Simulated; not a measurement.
The numbers below are computed, except where a source is named.
Task: The oganesson ion Og6+ is in [Rn] 5f14 6d10 7s2. Level of theory: scalar-relativistic Kohn-Sham, r2SCAN, spin-polarised, spherical densities, finite nucleus; meta-GGA in the generalised Kohn-Sham scheme; Fermi nuclear charge, rms radius of each element as measured or else 0.836 A^(1/3) + 0.57 fm (a radial shooting solver on a logarithmic mesh with Libxc functionals). Open shells are filled with parallel spins first. One electron is removed from 5f, 6p, 7s, 6d in turn, with full relaxation. Which removal costs least, and what does each cost?

Result: 7s 94.116 eV; 6d 107.90 eV; 6p 187.23 eV; 5f 234.67 eV. The 7s electron leaves first.

Cost: 5 timed runs behind this took 0.42 to 0.43 s of wall time each (median 0.42 s), on one thread (processor not recorded).
